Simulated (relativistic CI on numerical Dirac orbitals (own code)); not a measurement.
A reference radial Dirac CI calculation of Rn gave the lowest total energy -23552.07010 Ha in 64 SCF steps, from this input:

```
atom Rn  Z=86  charge=0  electrons=86
nucleus A=222  rms_radius_fm=5.6915
hamiltonian dirac-coulomb  breit=on  qed=on  c_scale=1
orbitals kli  potential=per-configuration
slater_scale 1
correlation none
mixing on
grid step=0.0125 r_max=323.6
scf mixing=0.4 start=green max_iterations=150 tolerance=2e-08 node_fill=0.05
configurations
  [Xe] 4f14 5d10 6s2 6p6
  [Xe] 4f14 5d10 6s2 6p5 6d
  [Xe] 4f14 5d10 6s2 6p5 7s
  [Xe] 4f14 5d10 6s2 6p5 7p
  [Xe] 4f14 5d10 6s2 6p4 6d2
end
```

One setting was then changed (and the iteration limit cut to 95), and the output read:

```
SCF 1: [Xe] 4f14 5d10 6s2 6p6
 iter      energy (Ha)   residual   last orbital (Ha)
    1    -23585.844865   1.84e+00     -0.51503
    2    -23600.202733   7.29e-01     -0.31854
    3    -23601.559364   3.26e-01     -0.34341
    4    -23601.822050   4.14e-02     -0.38793
SCF 2: [Xe] 4f14 5d10 6s2 6p5 6d
 iter      energy (Ha)   residual   last orbital (Ha)
    1    -23585.965036   1.79e+00     -0.06691
    2    -23599.824347   7.29e-01     -0.05959
    3    -23601.214709   3.24e-01     -0.06235
    4    -23601.468146   6.99e-02     -0.06442
    5    -23601.475157   7.88e-03     -0.06271
SCF 3: [Xe] 4f14 5d10 6s2 6p5 7s
 iter      energy (Ha)   residual   last orbital (Ha)
    1    -23586.017533   1.79e+00     -0.14652
    2    -23599.892278   7.30e-01     -0.12436
    3    -23601.283233   3.21e-01     -0.12743
    4    -23601.538081   5.39e-02     -0.13110
    5    -23601.540104   9.00e-03     -0.12810
SCF 4: [Xe] 4f14 5d10 6s2 6p5 7p
 iter      energy (Ha)   residual   last orbital (Ha)
    1    -23585.997637   1.78e+00     -0.08570
    2    -23599.843346   7.30e-01     -0.07716
    3    -23601.238721   3.19e-01     -0.07731
    4    -23601.492366   4.96e-02     -0.07821
SCF 5: [Xe] 4f14 5d10 6s2 6p4 6d2
 iter      energy (Ha)   residual   last orbital (Ha)
    1    -23585.892256   1.72e+00     -0.06691
    2    -23599.340464   7.30e-01     -0.07289
    3    -23600.784702   3.13e-01     -0.09044
    4    -23601.012480   8.65e-02     -0.09364
    5    -23601.025286   6.81e-03     -0.08992
orbital energies (Ha): 5s -7.4780  5p1/2 -5.6796  5p3/2 -4.4912  5d3/2 -1.9120  5d5/2 -1.7524  6s -0.9344  6p1/2 -0.5181  6p3/2 -0.3879
configuration averages (Ha): Dirac-Coulomb, Breit, QED
  6p6                         -23601.822050   29.401057   20.404959
  6p5 6d                      -23601.475157   29.374482   20.395842
  6p5 7s                      -23601.540104   29.373403   20.395596
  6p5 7p                      -23601.492366   29.407468   20.407115
  6p4 6d2                     -23601.025286   29.374099   20.396066
levels: no., configuration, term, J, E (cm-1), weight
   1 6p6                    1S   0                0.0  0.98
   2 6p5 7s                 3P*  2            45031.2  0.99
   3 6p5 7s                 1P*  1            46942.8  0.62
   4 6p5 6d                 3P*  0            57932.5  0.99
   5 6p5 6d                 3P*  1            58904.1  0.83
   6 6p5 6d                 3F*  4            59358.4  1.00
   7 6p5 6d                 3P*  2            59963.9  0.53
   8 6p5 6d                 3F*  3            60284.7  0.56
   9 6p5 6d                 3D*  3            61171.1  0.69
  10 6p5 6d                 1D*  2            61239.2  0.41
  11 6p5 6d                 1P*  1            64691.2  0.57
  12 6p5 7p                 3S   1            64701.2  0.63
  13 6p5 7p                 3D   2            65421.0  0.50
  14 6p5 7p                 3D   3            66331.1  1.00
lowest total energy -23552.029360 Ha
end: converged
```

(1) Which setting was changed?
A. configuration list
B. QED terms
C. charge
D. SCF tolerance

## Answers

(1) D. The SCF tolerance 0.05. This setting is bad on purpose; its numbers may not be properties of the ion.
